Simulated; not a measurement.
Results of a calculation; reference values are marked as such.
Si4+, 10 electrons, occupied as 1s1 2s2 2p6 3d1 (not the ground configuration).

Level of theory: scalar-relativistic Kohn-Sham, LDA (Slater exchange, Perdew-Zunger correlation), spin-unpolarised, spherical densities, finite nucleus; Fermi nuclear charge, rms radius 3.1224 fm (a radial shooting solver on a logarithmic mesh with Libxc functionals).

Energy parts (hartree):
| part | energy |
|---|---|
| total | -216.11254 |
| kinetic | 216.30696 |
| electron-nucleus | -507.50433 |
| Hartree | 89.91163 |
| exchange-correlation | -14.82680 |

Orbitals (lengths in bohr, moments of r in powers of bohr; <r^-3> diverges for s and p1/2; r(max) is where P^2 peaks):
| orbital | occ. | eigenvalue (hartree) | <r^-3> | r(max) |
|---|---|---|---|---|
| 1s | 1 | -72.79345 | - | 0.07181 |
| 2s | 2 | -8.19969 | - | 0.4330 |
| 2p | 6 | -6.74887 | 62.24 | 0.3540 |
| 3d | 1 | -1.27161 | 0.5309 | 1.613 |

The highest occupied level is 3d at -34.602 eV. The density falls to 0.001 e/bohr^3 at r = 3.16 bohr. The electron density at the nucleus is 1057 e/bohr^3 (large components only). Summed over all electrons, <r^2> = 6.703 bohr^2, which gives a Langevin (diamagnetic) susceptibility term of -5.31 x 10^-6 cm^3/mol.

Timing: the calculation behind this took 0.03 s on one thread (processor not recorded).
